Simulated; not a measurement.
Reaction (redistribution): `B[SiH2]N[SiH2]F` + `[AlH2][SiH2][SiH2]Cl` → `B[SiH2][SiH2][SiH2]Cl` + `F[SiH2][NH][AlH2]`

Program: an electronic-structure code. Geometries: PBE0-D4/def2-TZVP. ΔE: electronic, gas phase. CCSD(T)/CBS adds triple-zeta CCSD(T) − MP2 to the extrapolated MP2 energy (def2 sets, frozen cores). Functionals use def2-TZVPP. One conformer a species, not always the lowest. Close contacts that the SMILES don't draw, and that count in the energies: Cl···Al 2.53 Å in `[AlH2][SiH2][SiH2]Cl`; Cl···B 2.10 Å in `B[SiH2][SiH2][SiH2]Cl`.

`B[SiH2]N[SiH2]F`:

Z-matrix (Å, degrees):
```
Si
N 1 1.759
B 1 2.024 2 102.2
H 1 1.493 2 110.6 3 121.0
H 1 1.492 2 108.4 3 -123.2
Si 2 1.692 1 119.1 3 -0.0
H 2 1.008 1 120.0 3 170.1
H 3 1.193 1 121.5 2 -115.9
H 3 1.197 1 118.6 2 80.7
F 6 1.638 2 103.2 1 20.6
H 6 1.481 2 113.4 1 137.3
H 6 1.480 2 116.6 1 -92.2
```

`[AlH2][SiH2][SiH2]Cl`:

Cartesian coordinates in Å:
```
Al 0.174 1.543 0.988
Si -1.245 -0.374 0.322
Si 0.542 -1.093 -0.999
Cl 1.867 0.570 -0.623
H -0.105 2.945 0.302
H 0.968 1.410 2.355
H -2.414 -0.170 -0.579
H -1.570 -1.465 1.282
H 1.346 -2.263 -0.566
H 0.437 -1.103 -2.480
```

`B[SiH2][SiH2][SiH2]Cl`:

Z-matrix (Å, degrees):
```
B
Cl 1 2.097
Si 1 2.017 2 102.9
H 1 1.201 2 101.3 3 -119.4
H 1 1.199 2 98.6 3 121.4
Si 2 2.142 1 102.3 3 55.8
Si 3 2.348 1 103.8 2 -47.8
H 3 1.491 1 114.3 2 -165.7
H 3 1.492 1 115.7 2 67.9
H 6 1.484 2 102.1 1 -162.7
H 6 1.483 2 103.4 1 83.7
H 7 1.488 3 118.5 1 138.1
H 7 1.488 3 115.2 1 -90.3
```

`F[SiH2][NH][AlH2]`:

Cartesian coordinates in Å:
```
F -0.805 0.292 -2.342
Si -0.167 -0.645 -1.210
N -0.522 -0.083 0.362
Al 0.515 0.858 1.476
H -0.740 -1.992 -1.443
H 1.301 -0.609 -1.396
H -1.458 -0.291 0.687
H -0.098 1.258 2.878
H 1.974 1.213 0.988
```

CCSD(T)/CBS gives -14.4 kcal/mol.

Another level gave -13.4 kcal/mol. Which?
A. LDA (SPW92)/def2-TZVPP
B. CAM-B3LYP/def2-TZVPP
C. HF/def2-TZVPP
D. PBE0/def2-TZVPP

B. CAM-B3LYP -13.4, HF/def2-TZVPP -8.4, PBE0 -15.0, LDA (SPW92) -17.4 kcal/mol.

Largest T1 diagnostic among the species: 0.013.

At CCSD(T), def2-SVP lies +1.3 kcal/mol from the extrapolated value and def2-TZVPP +0.2 kcal/mol. In def2-TZVPP, CCSD(T) changes the Hartree–Fock value by −5.8 kcal/mol (the triples alone add −1.0 kcal/mol) and MP2 changes it by −7.6 kcal/mol.

CCSD(T)/CBS has its own doubt, a few kJ/mol and more with outer-core shells, so smaller differences from it don't rank the levels.

Wall times of runs on species here (9 to 13 atoms): CCSD(T)/def2-SVP single point (4 runs), 2.4 to 6 s each; PBE0-D4/def2-TZVPP single point (4 runs), 2.9 to 6.5 s each; PBE0-D4/def2-TZVP relaxation (4 runs), 21 s to 1.7 min each; PBE0-D4/def2-TZVP vibrational analysis (4 runs), 1.7 to 4.8 min each; CCSD(T)/def2-TZVPP single point (4 runs), 66 s to 7.2 min each. They ran on 2 to 4 threads of various Arm Neoverse and Intel Xeon processors (where recorded). Some hosts were shared, and the program was a development build.
